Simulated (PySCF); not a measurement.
Al(H)2(Cl)(MeCN) (C2H5AlClN), SMILES C(#N)C.[Cl][AlH2] (of its parts, which are bonded in the computed structure), neutral, multiplicity 1. Atoms are numbered in the order given.

```xyz
10

Al     1.0597    -1.0092    -0.0944
H      1.5668    -1.4586     1.3410
H      2.0883    -0.6672    -1.2540
Cl    -0.8026    -1.8861    -0.7361
C     -0.6250     3.2083     0.8517
C     -0.0617     1.9012     0.5670
N      0.3778     0.8608     0.3386
H     -1.7124     3.1843     0.6843
H     -0.1734     3.9616     0.1888
H     -0.4260     3.4804     1.8992
```
Charge 0, spin multiplicity 1.

Coordinates come from a B3LYP-D3(BJ)/def2-SVP optimisation. The structure was generated by enumeration; whether it is a known compound was not checked.

Calculation: PySCF 2.14.0 with TDDFT-CAM-B3LYP/def2-SVPD.

Vertical excitations. Isolated molecule, no solvent.

Computed excitation energies, oscillator strengths and character:
| state | energy (eV) | λ (nm) | f | main pairs |
|---|---|---|---|---|
| S1 | 5.82 | 213 | 0.000 | HOMO→LUMO 94 % |
| S2 | 6.10 | 203 | 0.068 | HOMO→LUMO+1 97 % |
| S3 | 6.74 | 184 | 0.011 | HOMO→LUMO+2 75 % |
| S4 | 6.76 | 183 | 0.014 | HOMO−1→LUMO 95 % |
| S5 | 6.93 | 179 | 0.000 | HOMO−1→LUMO+1 95 % |
| S6 | 7.12 | 174 | 0.008 | HOMO−2→LUMO 78 % |
| S7 | 7.20 | 172 | 0.000 | HOMO→LUMO+4 40 %, HOMO−3→LUMO+1 29 %, HOMO−2→LUMO 9 %, HOMO→LUMO+2 8 % |
| S8 | 7.26 | 171 | 0.025 | HOMO−3→LUMO 52 %, HOMO−2→LUMO+1 38 % |
| S9 | 7.33 | 169 | 0.016 | HOMO−3→LUMO+1 46 %, HOMO→LUMO+4 29 %, HOMO→LUMO+5 11 % |
| S10 | 7.49 | 165 | 0.142 | HOMO−2→LUMO+1 54 %, HOMO−3→LUMO 35 % |
| T1 | 5.69 | 218 | 0 | HOMO→LUMO 88 % |
| T2 | 5.71 | 217 | 0 | HOMO→LUMO+1 80 % |
| T3 | 6.33 | 196 | 0 | HOMO−5→LUMO 39 %, HOMO−1→LUMO 19 %, HOMO−3→LUMO 15 %, HOMO−6→LUMO+1 9 % |
| T4 | 6.51 | 191 | 0 | HOMO→LUMO+4 40 %, HOMO→LUMO+2 31 %, HOMO→LUMO+6 8 %, HOMO→LUMO+3 6 % |
Triplets are in the Tamm–Dancoff approximation, which puts them higher than full response would, so one can lie above its singlet here.
